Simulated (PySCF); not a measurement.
Isomers of C6H15PSSi, mass 178.040 u with the commonest isotopes. Computed with PBE0/pcSseg-1 in PySCF (dipole) on a GFN2-xTB geometry, gas phase. One conformer each, none proved a minimum here; rigid rotors.

**Question.** Order these by rotational constant B, smallest first.
A. `[CH3:1][CH2:2][P:3]1(=[S:4])[CH2:5][CH2:6][SiH2:7][CH2:8][CH2:9]1` with C1–C2–P3–S4 -55°, C2–P3–C5–C6 176°, P3–C5–C6–Si7 -63°, C5–C6–Si7–C8 52°, C6–Si7–C8–C9 -52°
B. `[CH3:1][S:2][CH2:3][P:4]([CH2:5][SiH3:6])[CH:7]1[CH2:8][CH2:9]1` with C1–S2–C3–P4 170°, S2–C3–P4–C5 68°, C3–P4–C5–Si6 171°, C3–P4–C7–C8 157°
C. `[CH3:1][SiH:2]([CH3:3])[P:4]1[CH2:5][CH2:6][S:7][CH2:8][CH2:9]1` with C1–Si2–P4–C5 170°, Si2–P4–C5–C6 -165°, P4–C5–C6–S7 72°, C5–C6–S7–C8 -62°, C6–S7–C8–C9 62°

**Answer.** C (551.0 MHz), B (575.2 MHz), A (697.0 MHz).

**Question.** Order these by dipole moment, largest first.
A. `[CH3:1][Si:2]1([CH3:3])[CH2:4][CH2:5][PH:6](=[S:7])[CH2:8][CH2:9]1` with C1–Si2–C4–C5 -69°, Si2–C4–C5–P6 -58°, C4–C5–P6–S7 -171°, C5–P6–C8–C9 -60°
B. `[CH3:1][CH2:2][P:3]1(=[S:4])[CH2:5][CH2:6][SiH2:7][CH2:8][CH2:9]1` with C1–C2–P3–S4 -55°, C2–P3–C5–C6 176°, P3–C5–C6–Si7 -63°, C5–C6–Si7–C8 52°, C6–Si7–C8–C9 -52°
C. `[CH3:1][S:2][CH2:3][P:4]([CH2:5][SiH3:6])[CH:7]1[CH2:8][CH2:9]1` with C1–S2–C3–P4 170°, S2–C3–P4–C5 68°, C3–P4–C5–Si6 171°, C3–P4–C7–C8 157°
D. `[CH3:1][SiH:2]([CH3:3])[P:4]1[CH2:5][CH2:6][S:7][CH2:8][CH2:9]1` with C1–Si2–P4–C5 170°, Si2–P4–C5–C6 -165°, P4–C5–C6–S7 72°, C5–C6–S7–C8 -62°, C6–S7–C8–C9 62°

**Answer.** A (5.57 D), B (4.11 D), C (2.64 D), D (1.61 D).

**Question.** Order these by rotational constant C, largest first.
A. `[CH3:1][CH2:2][P:3]1(=[S:4])[CH2:5][CH2:6][SiH2:7][CH2:8][CH2:9]1` with C1–C2–P3–S4 -55°, C2–P3–C5–C6 176°, P3–C5–C6–Si7 -63°, C5–C6–Si7–C8 52°, C6–Si7–C8–C9 -52°
B. `[CH3:1][Si:2]1([CH3:3])[CH2:4][CH2:5][PH:6](=[S:7])[CH2:8][CH2:9]1` with C1–Si2–C4–C5 -69°, Si2–C4–C5–P6 -58°, C4–C5–P6–S7 -171°, C5–P6–C8–C9 -60°
C. `[CH3:1][SiH:2]([CH3:3])[P:4]1[CH2:5][CH2:6][S:7][CH2:8][CH2:9]1` with C1–Si2–P4–C5 170°, Si2–P4–C5–C6 -165°, P4–C5–C6–S7 72°, C5–C6–S7–C8 -62°, C6–S7–C8–C9 62°
D. `[CH3:1][S:2][CH2:3][P:4]([CH2:5][SiH3:6])[CH:7]1[CH2:8][CH2:9]1` with C1–S2–C3–P4 170°, S2–C3–P4–C5 68°, C3–P4–C5–Si6 171°, C3–P4–C7–C8 157°

**Answer.** A (671.2 MHz), B (515.3 MHz), C (471.5 MHz), D (417.0 MHz).

```json
{"SMILES": "C[SiH](C)P1CCSCC1", "point group": "Cs", "Ia (u·Å²)": "249.07", "Ib (u·Å²)": "917.13", "Ic (u·Å²)": "1071.84", "κ": "-0.90", "μa (D)": "1.61", "μb (D)": "0.00", "μc (D)": "0.07"}
{"SMILES": "CSCP(C[SiH3])C1CC1", "point group": "C1", "Ia (u·Å²)": "398.70", "Ib (u·Å²)": "878.66", "Ic (u·Å²)": "1211.89", "κ": "-0.63", "μa (D)": "0.40", "μb (D)": "1.68", "μc (D)": "2.00"}
{"SMILES": "CCP1(=S)CC[SiH2]CC1", "point group": "C1", "Ia (u·Å²)": "318.14", "Ib (u·Å²)": "725.03", "Ic (u·Å²)": "752.96", "κ": "-0.94", "μa (D)": "0.58", "μb (D)": "3.47", "μc (D)": "2.13"}
{"SMILES": "C[Si]1(C)CC[PH](=S)CC1", "point group": "Cs", "Ia (u·Å²)": "241.97", "Ib (u·Å²)": "932.96", "Ic (u·Å²)": "980.66", "κ": "-0.97", "μa (D)": "5.55", "μb (D)": "0.00", "μc (D)": "0.47"}
```

Time and hardware: 4 timed runs behind this (PBE0/pcSseg-1 NMR shielding; inputs of 24 atoms) took 49 s to 2.8 min of wall time each, on one thread of Arm Neoverse V2 (where recorded). Some hosts were shared, so the times are rough.
